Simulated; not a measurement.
Question: Species: Fr XLVII. Configuration: [Kr] 4d5. All-electron calculation, scalar-relativistic Kohn-Sham, SCAN, spin-polarised, spherical densities, finite nucleus; open shells are filled with parallel spins first (spin-orbit coupling, left out, can overturn this in heavy ions); meta-GGA in the generalised Kohn-Sham scheme; Fermi nuclear charge, rms radius 5.6951 fm. Program: a radial shooting solver on a logarithmic mesh with Libxc functionals. Some entries of the table are withheld. Estimate them.

orbital,occ.,eigenvalue (hartree),<r> (bohr),<r^2> (bohr^2)
1s up,1,-3808.969,0.01480,0.0003057
1s down,1,-3808.952,0.01480,0.0003057
2s up,1,-764.9275,0.06217,0.004593
2s down,1,-764.7267,0.06217,0.004593
2p up,3,-659.3348,0.05716,0.004001
2p down,3,-659.1340,0.05715,0.004001
3s up,1,-248.7185,0.1589,0.02887
3s down,1,-248.5849,0.1588,0.02884
3p up,3,-218.6503,0.1614,(1)
3p down,3,-218.4924,0.1613,(2)
3d up,5,-190.8719,0.1462,0.02489
3d down,5,-190.6341,0.1461,0.02487
4s up,1,-112.1353,0.3232,0.1174
4s down,1,-111.2893,0.3236,0.1177
4p up,3,(3),0.3369,0.1284
4p down,3,(4),0.3374,0.1288
4d up,5,-90.07565,0.3357,0.1288

Answer: 
(1) 3p up <r^2> (bohr^2): 0.03020
(2) 3p down <r^2> (bohr^2): 0.03014
(3) 4p up eigenvalue (hartree): -101.1569
(4) 4p down eigenvalue (hartree): -100.3346

Time and hardware: the calculation behind this took 0.18 s (wall time) on one thread (processor not recorded).
